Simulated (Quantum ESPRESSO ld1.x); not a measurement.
All-electron atom: Cm2+ in [Rn] 5f7 6f1 (not the ground configuration). All-electron calculation, Dirac Kohn-Sham, PBE, spin-unpolarised, spherical densities, point nucleus; open shells are shared between the two j in proportion to 2j + 1. Program: ld1.x of Quantum ESPRESSO 7.5.

Unscreened Slater integrals over Kohn-Sham orbitals (cm^-1). Large and small components are both included.

\begin{tabular}{lr}
integral & value \\ \hline
F0(6f7/2,6f7/2) & 33554 \\
F2(6f7/2,6f7/2) & 18568 \\
F4(6f7/2,6f7/2) & 12459 \\
F6(6f7/2,6f7/2) & 9240.8 \\
F0(6f7/2,6f5/2) & 33680 \\
F2(6f7/2,6f5/2) & 18619 \\
F4(6f7/2,6f5/2) & 12481 \\
G2(6f7/2,6f5/2) & 18616 \\
G4(6f7/2,6f5/2) & 12480 \\
G6(6f7/2,6f5/2) & 9252.9 \\
F0(6f7/2,5f7/2) & 42876 \\
F2(6f7/2,5f7/2) & 4732.0 \\
F4(6f7/2,5f7/2) & 1636.9 \\
F6(6f7/2,5f7/2) & 963.28 \\
G0(6f7/2,5f7/2) & 1219.0 \\
G2(6f7/2,5f7/2) & 1277.5 \\
G4(6f7/2,5f7/2) & 964.79 \\
G6(6f7/2,5f7/2) & 744.68 \\
F0(6f7/2,5f5/2) & 42920 \\
F2(6f7/2,5f5/2) & 4580.3 \\
F4(6f7/2,5f5/2) & 1580.2 \\
G2(6f7/2,5f5/2) & 1268.3 \\
G4(6f7/2,5f5/2) & 952.58 \\
G6(6f7/2,5f5/2) & 734.39 \\
F0(6f7/2,6p3/2) & 42219 \\
F2(6f7/2,6p3/2) & 7033.6 \\
G2(6f7/2,6p3/2) & 974.86 \\
G4(6f7/2,6p3/2) & 790.21 \\
F0(6f5/2,6f5/2) & 33807 \\
F2(6f5/2,6f5/2) & 18673 \\
F4(6f5/2,6f5/2) & 12508 \\
F0(6f5/2,5f7/2) & 43157 \\
F2(6f5/2,5f7/2) & 4765.8 \\
F4(6f5/2,5f7/2) & 1622.5 \\
G2(6f5/2,5f7/2) & 1210.2 \\
G4(6f5/2,5f7/2) & 920.66 \\
G6(6f5/2,5f7/2) & 712.14 \\
F0(6f5/2,5f5/2) & 43199 \\
F2(6f5/2,5f5/2) & 4606.8 \\
F4(6f5/2,5f5/2) & 1560.8 \\
G0(6f5/2,5f5/2) & 1137.3 \\
G2(6f5/2,5f5/2) & 1196.2 \\
G4(6f5/2,5f5/2) & 905.55 \\
F0(6f5/2,6p3/2) & 42536 \\
F2(6f5/2,6p3/2) & 7205.3 \\
G2(6f5/2,6p3/2) & 1084.7 \\
G4(6f5/2,6p3/2) & 854.27 \\
F0(5f7/2,5f7/2) & 163900 \\
F2(5f7/2,5f7/2) & 80906 \\
F4(5f7/2,5f7/2) & 52588 \\
F6(5f7/2,5f7/2) & 38516 \\
F0(5f7/2,5f5/2) & 166060 \\
F2(5f7/2,5f5/2) & 82025 \\
F4(5f7/2,5f5/2) & 53347 \\
G2(5f7/2,5f5/2) & 81915 \\
G4(5f7/2,5f5/2) & 53289 \\
G6(5f7/2,5f5/2) & 39044 \\
F0(5f7/2,6p3/2) & 129740 \\
F2(5f7/2,6p3/2) & 57087 \\
G2(5f7/2,6p3/2) & 37303 \\
G4(5f7/2,6p3/2) & 27579 \\
F0(5f5/2,5f5/2) & 168300 \\
F2(5f5/2,5f5/2) & 83249 \\
F4(5f5/2,5f5/2) & 54190 \\
F0(5f5/2,6p3/2) & 130680 \\
F2(5f5/2,6p3/2) & 56618 \\
G2(5f5/2,6p3/2) & 35860 \\
G4(5f5/2,6p3/2) & 26685 \\
F0(6p3/2,6p3/2) & 114840 \\
F2(6p3/2,6p3/2) & 62995 \\
\end{tabular}

The calculation behind this took 1.1 s (wall time) on one thread (processor not recorded).
